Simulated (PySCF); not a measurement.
Input for PySCF:
```python
from pyscf import gto, scf

mol = gto.M(
    atom='''
C    -1.08417464    0.00728085   -0.00679304
Si    0.78388073   -0.00526421    0.00491151
H    -1.48875612   -0.60148259   -0.82507737
H    -1.72101707    1.63111640   -0.20552099
H    -1.49832506   -0.39068170    0.92807251
''',
    basis='6-31g*',
    charge=1,
    verbose=4,
)

mf = scf.RHF(mol)
mf.kernel()
mf.analyze()
```

**Question.** What does this run give for the total energy, HOMO energy, HOMO-LUMO gap, number of basis functions, nuclear repulsion energy?

**Answer.** 
```json
{
  "total_energy": "-328.1090 Eh",
  "HOMO energy": "-16.59 eV",
  "HOMO-LUMO gap": "10.52 eV",
  "number_of_basis_functions": "38",
  "nuclear_repulsion_energy": "40.5608 Eh"
}
```
